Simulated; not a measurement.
Results of a calculation; reference values are marked as such.
Ds, configuration [Hg] 5f14 6p4 6d9 7s1 7d2 (a chosen configuration; the ground configuration is not known). Code: a radial shooting solver on a logarithmic mesh with Libxc functionals. Model: scalar-relativistic Kohn-Sham, BLYP, spin-polarised, spherical densities, finite nucleus; open shells are filled with parallel spins first (spin-orbit coupling, left out, can overturn this in heavy ions); Fermi nuclear charge, rms radius 6.05 fm (estimated from 0.836 A^(1/3) + 0.57 fm).

Unscreened Slater integrals over Kohn-Sham orbitals (hartree). They are taken over the spin-up orbitals. Empty in this configuration: 7p.

integral       value
F0(7d,7d)    0.13015
F2(7d,7d)   0.069485
F4(7d,7d)   0.045911
F0(7d,7s)    0.16567
G2(7d,7s)  0.0078487
F0(7d,6d)    0.16831
F2(7d,6d)   0.024400
F4(7d,6d)  0.0087361
G0(7d,6d)  0.0041064
G2(7d,6d)  0.0052328
G4(7d,6d)  0.0042908
F0(7d,6p)    0.17050
F2(7d,6p)   0.016417
G1(7d,6p)  0.0075861
G3(7d,6p)  0.0052065
F0(7d,7p)    0.16056
F2(7d,7p)   0.057321
G1(7d,7p)   0.044764
G3(7d,7p)   0.028283
F0(7s,7s)    0.38806
F0(7s,6d)    0.43622
G2(7s,6d)    0.15057
F0(7s,6p)    0.46827
G1(7s,6p)   0.055061
F0(7s,7p)    0.30858
G1(7s,7p)    0.15561
F0(6d,6d)    0.53195
F2(6d,6d)    0.28445
F4(6d,6d)    0.19119
F0(6d,6p)    0.60811
F2(6d,6p)    0.30041
G1(6d,6p)    0.33712
G3(6d,6p)    0.21303
F0(6d,7p)    0.32682
F2(6d,7p)    0.11545
G1(6d,7p)   0.055145
G3(6d,7p)   0.043750
F0(6p,6p)    0.74455
F2(6p,6p)    0.40892
F0(6p,7p)    0.33932
F2(6p,7p)   0.081089
G0(6p,7p)   0.012629
G2(6p,7p)   0.017744
F0(7p,7p)    0.26816
F2(7p,7p)    0.14543

Derived for the open shells (J is the average intra-shell exchange parameter used in DFT+U). 6p: J = F2/5 = 0.08178 hartree. 6d: Racah B = F2/49 - 5 F4/441 = 0.003637 hartree, C = 35 F4/441 = 0.01517 hartree, C/B = 4.17, F4/F2 = 0.672, J = (F2 + F4)/14 = 0.03397 hartree. 7d: Racah B = F2/49 - 5 F4/441 = 0.0008975 hartree, C = 35 F4/441 = 0.003644 hartree, C/B = 4.06, F4/F2 = 0.661, J = (F2 + F4)/14 = 0.008243 hartree.

The calculation behind this took 0.38 s on one thread of Arm Neoverse V2. The host was shared with other jobs.
